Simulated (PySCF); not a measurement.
**Electron correlation in No (nobelium, neutral)**

[Rn] 5f14 7s1 7p1, high-spin 3P determinant (an excited configuration). All numbers are calculated (PySCF 2.14, the spin-free X2C one-electron Hamiltonian (Gaussian nucleus), in cc-pVDZ-X2C (9s8p6d4f1g, 100 functions)). Frozen: [Kr] 4d10 4f14; 42 electrons correlated.

MP2 pair energies summed by pair of shells (mhartree):

```csv
pair,energy,share (%)
5f-5f,-494.76,36.1
5f-6p,-315.07,23.0
5d-5f,-167.38,12.2
6p-6p,-96.33,7.0
5f-6s,-57.96,4.2
5d-5d,-44.54,3.2
5d-6p,-36.59,2.7
5p-5f,-30.67,2.2
5p-5d,-21.30,1.6
6s-6p,-21.14,1.5
5d-6s,-18.06,1.3
6p-7s,-13.50,1.0
5f-7s,-12.91,0.9
5p-6p,-5.29,0.4
5p-5p,-5.03,0.4
5s-5f,-4.28,0.3
6p-7p,-4.20,0.3
5f-7p,-4.17,0.3
5s-5d,-3.97,0.3
6s-6s,-3.94,0.3
5p-6s,-2.60,0.2
5s-5p,-2.27,0.2
7s-7p,-1.76,0.1
5d-7s,-0.68,0.0
6s-7s,-0.59,0.0
5s-5s,-0.38,0.0
5s-6p,-0.35,0.0
5d-7p,-0.27,0.0
6s-7p,-0.20,0.0
5s-6s,-0.18,0.0
```

Total MP2 correlation energy: -1370.5 mhartree.

Same-spin part -539.82 and opposite-spin part -830.69 mhartree; SCS-MP2 scales them by 1/3 and 6/5 to -1176.8 mhartree.

The basis was made for the ground configuration and has no added diffuse functions, which can raise the energy of the promoted electron.

This basis was not built for core-valence correlation, so the inner-shell part is incomplete.
